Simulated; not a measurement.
Cu(acnac)(C2H4) (C₇H₁₂CuNO). Charge 0, multiplicity 3. Geometry r2SCAN-D4/def2-SVP, that of the neutral singlet; atoms count from 1.

```xyz
22

Cu   -0.082   -1.336    0.687
O    -1.512   -0.268   -0.021
C    -1.315    0.853   -0.599
C    -2.555    1.564   -1.099
C    -0.070    1.473   -0.805
C     1.192    0.975   -0.400
C     2.396    1.841   -0.684
N     1.361   -0.176    0.229
H    -2.673    2.539   -0.600
H    -2.487    1.760   -2.181
H    -3.440    0.947   -0.897
H    -0.078    2.436   -1.323
H     2.326    2.309   -1.677
H     3.331    1.262   -0.633
H     2.458    2.656    0.056
H     2.339   -0.365    0.440
C    -0.886   -2.982    1.461
C     0.503   -2.991    1.614
H    -1.544   -2.681    2.285
H    -1.368   -3.536    0.647
H     1.140   -3.566    0.931
H     0.965   -2.711    2.569
```

At PBE0-D4/def2-TZVP a singlet of charge 0 lies 3.09 eV below the triplet at the same geometry.

(1) Estimate the Mulliken populations from the PBE0/def2-TZVP orbitals of the program.

(2) Where does the spin sit?

(3) And the Mayer bond orders between bonded heavy atoms (over 0.3)?

## Answers

(1) 
```json
{"atom": "Cu1", "charge (e)": "0.14", "spin (α − β)": "0.02", "d electrons": "9.66"}
{"atom": "O2", "charge (e)": "-0.41", "spin (α − β)": "0.30", "d electrons": "–"}
{"atom": "C3", "charge (e)": "0.24", "spin (α − β)": "0.38", "d electrons": "–"}
{"atom": "C4", "charge (e)": "-0.39", "spin (α − β)": "-0.04", "d electrons": "–"}
{"atom": "C5", "charge (e)": "-0.16", "spin (α − β)": "0.58", "d electrons": "–"}
{"atom": "C6", "charge (e)": "0.10", "spin (α − β)": "0.27", "d electrons": "–"}
{"atom": "C7", "charge (e)": "-0.39", "spin (α − β)": "-0.03", "d electrons": "–"}
{"atom": "N8", "charge (e)": "-0.29", "spin (α − β)": "0.51", "d electrons": "–"}
{"atom": "H9", "charge (e)": "0.12", "spin (α − β)": "0.02", "d electrons": "–"}
{"atom": "H10", "charge (e)": "0.12", "spin (α − β)": "0.02", "d electrons": "–"}
{"atom": "H11", "charge (e)": "0.14", "spin (α − β)": "0.00", "d electrons": "–"}
{"atom": "H12", "charge (e)": "0.14", "spin (α − β)": "-0.03", "d electrons": "–"}
{"atom": "H13", "charge (e)": "0.13", "spin (α − β)": "0.01", "d electrons": "–"}
{"atom": "H14", "charge (e)": "0.11", "spin (α − β)": "0.00", "d electrons": "–"}
{"atom": "H15", "charge (e)": "0.13", "spin (α − β)": "0.02", "d electrons": "–"}
{"atom": "H16", "charge (e)": "0.21", "spin (α − β)": "-0.02", "d electrons": "–"}
{"atom": "C17", "charge (e)": "-0.20", "spin (α − β)": "-0.01", "d electrons": "–"}
{"atom": "C18", "charge (e)": "-0.25", "spin (α − β)": "0.00", "d electrons": "–"}
{"atom": "H19", "charge (e)": "0.14", "spin (α − β)": "0.00", "d electrons": "–"}
{"atom": "H20", "charge (e)": "0.14", "spin (α − β)": "0.00", "d electrons": "–"}
{"atom": "H21", "charge (e)": "0.13", "spin (α − β)": "0.00", "d electrons": "–"}
{"atom": "H22", "charge (e)": "0.13", "spin (α − β)": "0.00", "d electrons": "–"}
```
Mulliken values and Mayer orders depend strongly on the basis.

(2) Summed by element: Cu 0.02, O 0.30, C 1.14, N 0.51, H 0.03, of 2 unpaired in all. Largest on single atoms: C5 0.58, N8 0.51, C3 0.38.

(3) Cu1–O2 0.54 (1.92 Å); Cu1–N8 0.65 (1.91 Å); Cu1–C17 0.54 (1.99 Å); Cu1–C18 0.62 (1.98 Å); O2–C3 1.43 (1.28 Å); C3–C4 0.98 (1.51 Å); C3–C5 1.18 (1.41 Å); C5–C6 1.27 (1.42 Å); C6–C7 0.96 (1.51 Å); C6–N8 1.42 (1.32 Å); C17–C18 1.44 (1.40 Å).
